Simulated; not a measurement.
Someone proposes this structure and relaxes it. F3H5Si3 (intended: SMILES F[SiH2][Si](F)(F)[SiH3]), torsions set: F1-Si2-Si3-Si6 = 180 deg, Si2-Si3-Si6-H9 = -60 deg.

```xyz
11

F     -1.0955    -2.7642    -1.2705
Si    -1.1430    -1.4247    -0.2475
Si     0.6675    -0.1655    -0.5922
F      0.6956     0.3550    -2.1956
F      2.0532    -1.0694    -0.2673
Si     0.5953     1.6043     0.7662
H     -1.1610    -1.8766     1.1516
H     -2.3504    -0.6338    -0.5274
H     -0.6163     2.3867     0.4798
H      0.5709     1.1484     2.1639
H      1.7838     2.4396     0.5390
```
Charge 0, spin multiplicity 1.

Problem. What does the optimisation end at, by PBE/def2-TZVP, restricted?

Solution. After 12 energy evaluations the energy has fallen by 10.3 kcal/mol and the intended bonds are there. The end point (Cs): minimum. The set torsions now read 180, -60°.

Final geometry:
```xyz
11

F     -1.1246    -2.8600    -1.3185
Si    -1.2276    -1.5934    -0.3105
Si     0.6447    -0.1557    -0.5697
F      0.7103     0.3279    -2.1141
F      1.9916    -1.0132    -0.2976
Si     0.6935     1.7620     0.8118
H     -1.2865    -2.1107     1.0920
H     -2.4901    -0.8507    -0.6144
H     -0.5195     2.5950     0.5427
H      0.6825     1.3374     2.2460
H      1.9258     2.5612     0.5322
```

Another start of this set ends 0.50 kcal/mol lower at this level (same bonds; that end against this one: another conformation, F–Si–Si–Si torsions 49° against 180°; C1). Bonds are judged by distance (1.2 times the sum of covalent radii, 1.32 for bridging hydrogen, 1.5 where pieces are held stiffly; atoms across a flat four-ring of two O, N, S or halogen bridges, and doubly bridged s-block atoms, are not joined).
